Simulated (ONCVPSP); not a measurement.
Scattering properties, ONCV potential for actinium (Ac)

- Element: actinium (Ac)
- Generator: ONCVPSP 4.0.1
- Type: optimised norm-conserving Vanderbilt (ONCV)
- Functional: LDA (Perdew-Wang 92)
- Relativity: scalar-relativistic
- Frozen core: [Xe] 4f14 5d10
- Valence charge: 11
- Reference configuration: 6s2 6p6 6d1 7s1 (charge +1)
- Partial waves: 6s+7s: rc 2.55 bohr, ncon 3, nbas 6, qcut 4.6 1/bohr, 2 projectors; 6p: rc 3.05 bohr, ncon 3, nbas 6, qcut 3.7 1/bohr, 2 projectors, debl 1.6 Ha; 6d: rc 2.62 bohr, ncon 4, nbas 9, qcut 4.6 1/bohr, 2 projectors, debl 0.6 Ha; f scattering state at 0.31 Ha: rc 4.05 bohr, ncon 4, nbas 8, qcut 2.6 1/bohr, 3 projectors, debl 3.5 Ha
- Local potential: polynomial inside 2.50 bohr (lpopt 5, dvloc0 2 Ha)
- Core correction: Teter function, fcfact 2.25, rcfact 1.3

In the f channel the program set the typed energies aside and used -0.214, 3.286, 6.786 Ha.

The phase is arctan(r·R′/R) of the radial function R(r), unwrapped; energies in Ha, scanned from -3 to 5 Ha. A pole is an energy at which the radial function vanishes at the test radius. The pseudo phase is shifted by a multiple of π to meet the all-electron one at the reference energy, and phase errors are pseudo minus all-electron; the curves can meet again beyond the range given. Levels narrower than the energy grid can be missing from the lists of poles.

Problem. For each channel, where are the poles, and over which energies does the pseudopotential scatter like the atom?

Solution.

```json
{"channel": "s", "radius (bohr)": "2.59", "reference energy (Ha)": "-0.33", "poles, all-electron": "-1.53, 2.60", "poles, pseudo": "-1.53, 2.58", "unbroken range about the reference energy with phases within 0.05 rad": "below 4.2", "phase error 1 Ha above the reference energy (rad)": "-0.000"}
{"channel": "p", "radius (bohr)": "3.10", "reference energy (Ha)": "-0.96", "poles, all-electron": "-0.81, 1.95", "poles, pseudo": "-0.81, 1.90, 4.74", "unbroken range about the reference energy with phases within 0.05 rad": "below 2.6", "phase error 1 Ha above the reference energy (rad)": "-0.003"}
{"channel": "d", "radius (bohr)": "2.65", "reference energy (Ha)": "-0.28", "poles, all-electron": "0.80", "poles, pseudo": "0.79, 4.45", "unbroken range about the reference energy with phases within 0.05 rad": "below 2.1", "phase error 1 Ha above the reference energy (rad)": "-0.000"}
{"channel": "f", "radius (bohr)": "4.10", "reference energy (Ha)": "-0.21", "poles, all-electron": "-0.18, 0.82, 2.52, 4.94", "poles, pseudo": "-0.15, 3.20", "unbroken range about the reference energy with phases within 0.05 rad": "-0.2 to -0.2", "phase error 1 Ha above the reference energy (rad)": "+2.995"}
```

Note: ghosts flagged at negative energy: f at -2207.2 eV; GHOST(+) flagged for f at 86.3 eV, f at 191.8 eV, f at 250.9 eV, f at 378.7 eV. A true bound ghost makes a file unfit for plane-wave use.

Phases in the f channel:

```csv
E (Ha),all-electron,pseudo
-2.98,1.458,1.482
-2.54,1.448,1.477
-2.10,1.433,1.472
-1.66,1.413,1.465
-1.22,1.380,1.457
-0.78,1.314,1.442
-0.34,0.990,1.353
0.10,-2.708,-1.665
0.54,-4.558,-1.693
0.98,-4.780,-1.711
1.42,-5.408,-1.729
1.86,-7.672,-1.751
2.30,-7.816,-1.781
2.74,-7.889,-1.828
3.18,-8.006,-4.472
3.62,-9.982,-5.056
4.06,-10.869,-5.217
4.50,-10.952,-5.560
4.94,-10.995,-6.354
```

Cost: the ONCVPSP run behind this took 6.5 s (wall time) on one thread (processor not recorded).
